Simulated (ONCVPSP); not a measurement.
## Building the ONCV potential for Ag (PBE, scalar-relativistic).

- Element: Ag (Z = 47)
- Generator: ONCVPSP 4.0.1
- Type: optimised norm-conserving Vanderbilt (ONCV)
- Functional: PBE
- Relativity: scalar-relativistic
- Frozen core: [Ar] 3d10 4s2
- Valence charge: 17
- Reference configuration: 4p6 4d10 5s0.5 (charge +0.5)
- Partial waves: 5s: rc 2.60 bohr, ncon 5, nbas 9, qcut 2 1/bohr, 2 projectors, debl 3.9 Ha; 4p: rc 1.55 bohr, ncon 3, nbas 7, qcut 9 1/bohr, 2 projectors, debl 2.4 Ha; 4d: rc 1.15 bohr, ncon 4, nbas 6, qcut 8.4 1/bohr, 2 projectors, debl 1.4 Ha
- Local potential: polynomial inside 0.95 bohr (lpopt 5, dvloc0 -1 Ha)
- Core correction: Teter function, fcfact 3.25, rcfact 1.05

All-electron outer shells of the reference configuration (PBE, scalar-relativistic, ld1.x):

```csv
shell,level (eV),outermost node (bohr),outermost maximum (bohr)
4s,-98.98,0.44,0.82
4p,-62.51,0.44,0.88
4d,-11.37,0.43,1.04
5s,-7.71,1.11,2.43
```

Does the generator finish with these settings?

No. ONCVPSP 4.0.1 stopped with "test_data: must have ncon+3 <= nbas <= ncon+5, l= 2": the input breaks a rule of the program on the basis size: nbas must lie between ncon + 3 and ncon + 5.

Run time: the ONCVPSP run behind this lasted 0.02 s of wall time on one thread (processor not recorded).
